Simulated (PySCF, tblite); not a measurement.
Isomers of C5H15PSSi, one GFN2-xTB conformer each. Single-point energies are computed at PBE0/pcSseg-1 (PySCF, gas phase, no added dispersion term), electronic only.

Question: Rank them by PBE0/pcSseg-1 energy, lowest first (kJ/mol).
A. `[CH3:1][CH2:2][CH2:3][CH2:4][Si@@H:5]([PH2:6])[S:7][CH3:8]` with C1–C2–C3–C4 179°, C2–C3–C4–Si5 176°, C3–C4–Si5–P6 -175°, C4–Si5–P6–H -177° and -84°, C4–Si5–S7–C8 -78°
B. `[CH3:1][CH:2]([CH3:3])[CH2:4][P@H:5](=[S:6])[CH2:7][SiH3:8]` with C1–C2–C4–P5 -62°, C2–C4–P5–S6 -44°, C4–P5–C7–Si8 -171°

Answer: A (0.0), B (33.2).

GFN2-xTB itself gives, in the same order: 60.8, 0.0. GFN2-xTB puts CC(C)C[P@H](=S)C[SiH3] lowest instead.

Q: Which frontier levels, dipoles and rotational constants go with these structures?

A: 
```csv
SMILES,"HOMO (eV, PBE0/pcSseg-1)",LUMO (eV),dipole (D),"A, B, C (MHz)"
CCCC[Si@@H](P)SC,-6.71,0.18,1.26,"1575, 551.9, 457.6"
CC(C)C[P@H](=S)C[SiH3],-6.55,0.38,4.11,"2226, 572.3, 512.4"
```

Q: What happens when harmonic zero-point energies from GFN2-xTB frequencies are added?

A: 
```json
{"SMILES": "CCCC[Si@@H](P)SC", "ZPE (kJ/mol)": "488.1", "electronic (kJ/mol)": "0.0", "with ZPE (kJ/mol)": "0.0"}
{"SMILES": "CC(C)C[P@H](=S)C[SiH3]", "ZPE (kJ/mol)": "479.8", "electronic (kJ/mol)": "33.2", "with ZPE (kJ/mol)": "25.0"}
```

The zero-point energies span 8.3 kJ/mol. The order is unchanged.

Wall times with 23 atoms in the input: PBE0/pcSseg-1 NMR shielding in PySCF (2 runs), 58 to 97 s each. They ran on one thread of Arm Neoverse N1 or Arm Neoverse V1. The hosts were shared with other jobs.
